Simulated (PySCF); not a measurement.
Geometries of 5 isomers of C5H8O2S, from PBE0-D3(BJ)/def2-SVP geometry optimisation, gas phase in PySCF. One conformer each, no zero-point energy, no frequencies.

Task: Which is lowest in electronic energy at this level?
A.
```xyz
16
angstrom
C      2.611    0.512   -1.251
C      1.721   -0.224   -0.641
C      0.829   -0.976   -0.040
C     -0.562   -1.181   -0.537
S     -1.796   -0.524    0.612
C     -1.561    1.244    0.561
O     -1.424   -0.981    1.949
O     -3.111   -0.826    0.055
H      2.713    1.580   -1.032
H      3.289    0.080   -1.995
H      1.088   -1.472    0.903
H     -0.842   -2.247   -0.573
H     -0.752   -0.731   -1.521
H     -2.276    1.640    1.295
H     -1.796    1.618   -0.443
H     -0.533    1.482    0.860
```
B.
```xyz
16
angstrom
C      2.521   -0.480   -0.345
O      1.537    0.459    0.058
C      0.259    0.196   -0.205
C     -0.795    0.656    0.483
C     -2.138    0.331   -0.094
C     -1.908   -0.825   -1.062
S     -0.213   -0.682   -1.748
O      0.379   -2.066   -1.758
H      3.458   -0.157    0.127
H      2.259   -1.499   -0.024
H      2.649   -0.486   -1.438
H     -0.667    1.274    1.375
H     -2.872    0.059    0.682
H     -2.562    1.201   -0.627
H     -1.851   -1.799   -0.550
H     -2.628   -0.885   -1.890
```
C.
```xyz
16
angstrom
C      3.219   -0.688    0.586
C      1.965   -0.466    1.006
C      0.914    0.008    0.127
C     -0.348    0.252    0.508
S     -1.489    0.934   -0.656
C     -2.711   -0.348   -0.877
O     -0.794    1.103   -1.932
O     -2.157    2.059   -0.008
H      3.507   -0.517   -0.456
H      3.994   -1.044    1.267
H      1.701   -0.642    2.054
H      1.163    0.193   -0.926
H     -0.728    0.136    1.527
H     -3.181   -0.571    0.089
H     -3.452    0.081   -1.566
H     -2.237   -1.233   -1.318
```
D.
```xyz
16
angstrom
C      3.031    0.094    0.791
C      1.810    0.239    0.019
C      0.796    0.351   -0.637
C     -0.446    0.459   -1.365
S     -1.763   -0.618   -0.715
C     -1.976   -0.067    0.968
O     -2.969   -0.283   -1.466
O     -1.258   -1.984   -0.682
H      3.369    1.063    1.190
H      3.841   -0.322    0.174
H      2.877   -0.586    1.644
H     -0.863    1.479   -1.376
H     -0.364    0.113   -2.409
H     -2.317    0.976    0.967
H     -1.029   -0.189    1.508
H     -2.750   -0.724    1.385
```
E.
```xyz
16
angstrom
O      0.563   -1.856    1.444
S      0.472   -0.998    0.266
O      1.010   -1.448   -1.016
C      1.201    0.560    0.679
C      0.615    1.734    0.426
C     -0.710    1.939   -0.241
C     -1.281    0.696   -0.913
C     -1.235   -0.516    0.001
H      2.171    0.457    1.173
H      1.140    2.640    0.752
H     -1.416    2.321    0.520
H     -0.613    2.755   -0.976
H     -2.317    0.881   -1.236
H     -0.701    0.459   -1.820
H     -1.700   -1.410   -0.440
H     -1.671   -0.335    0.996
```

Result: E. That is `O=S1(=O)C=CCCC1`, 5.7 kcal/mol below the next.

```csv
SMILES,atoms numbered as above,E (Eh),relative (kcal/mol),relative (kJ/mol),dipole (D)
O=S1(=O)C=CCCC1,[O:1]=[S:2]1(=[O:3])[CH:4]=[CH:5][CH2:6][CH2:7][CH2:8]1,-743.00828,0.0,0.0,5.50
COC1=CCC[S@@]1=O,[CH3:1][O:2][C:3]1=[CH:4][CH2:5][CH2:6][S@@:7]1=[O:8],-742.99923,5.7,23.8,2.65
C=C/C=C/S(C)(=O)=O,[CH2:1]=[CH:2]/[CH:3]=[CH:4]/[S:5]([CH3:6])(=[O:7])=[O:8],-742.97395,21.5,90.1,4.79
C=C=CCS(C)(=O)=O,[CH2:1]=[C:2]=[CH:3][CH2:4][S:5]([CH3:6])(=[O:7])=[O:8],-742.95725,32.0,134.0,4.70
CC#CCS(C)(=O)=O,[CH3:1][C:2]#[C:3][CH2:4][S:5]([CH3:6])(=[O:7])=[O:8],-742.95689,32.2,134.9,4.96
```

As drawn, the lowest has a C=C bond outside aromatic rings, which the highest lacks; the highest has a C≡C bond, which the lowest lacks.

Time and hardware: 5 timed runs behind this (PBE0-D3(BJ)/def2-SVP geometry optimisation; inputs of 16 atoms) took 62 s to 2 min of wall time each (median 1.8 min), on one thread (processor not recorded).
